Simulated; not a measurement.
Q: The mean radii <r> (bohr) of the occupied orbitals of an atom or ion are listed with their occupations. Method: scalar-relativistic Kohn-Sham, exchange-only B88, spin-polarised, spherical densities, finite nucleus; Fermi nuclear charge, rms radius of each element as measured or else 0.836 A^(1/3) + 0.57 fm; computed with a radial shooting solver on a logarithmic mesh with Libxc functionals.

orbital  occ.       <r>
1s down     1  0.009809
1s up       1  0.009809
2s up       1   0.04119
2s down     1   0.04119
2p up       3   0.04155
2p down     3   0.04155
3s up       1    0.1076
3s down     1    0.1076
3p up       3    0.1173
3p down     3    0.1173
3d up       5    0.1083
3d down     5    0.1083
4s up       1    0.2295
4s down     1    0.2295
4p up       3    0.2577
4p down     3    0.2577
4d up       5    0.2662
4d down     5    0.2662
4f up       7    0.2527
4f down     7    0.2527
5s up       1    0.4530
5s down     1    0.4530
5p up       3    0.5246
5p down     3    0.5246
5d up       5    0.5921
5d down     5    0.5921
6s up       1    0.9274
6s down     1    0.9274
5f up       7    0.7096
5f down     7    0.7096
6p up       3     1.165
6p down     3     1.165
6d up       5     1.678
6d down     5     1.674
7d up       2     7.208

Name the element and its charge. Open shells, if any, are filled with parallel spins first.

A: Z = 112, copernicium, charge 0: Cn in [Rn] 5f14 6d10 7d2. The 1s radius gives Z: for a bare nucleus <r> = (2 gamma + 1)/(2Z) with gamma = sqrt(1 - (Z/c)^2), 0.009609 bohr for Z = 112, and screening makes it slightly larger (0.009809 here). The occupations add up to 112, and the charge is Z minus that.

The run behind this took 0.36 s of wall time on one thread (processor not recorded).
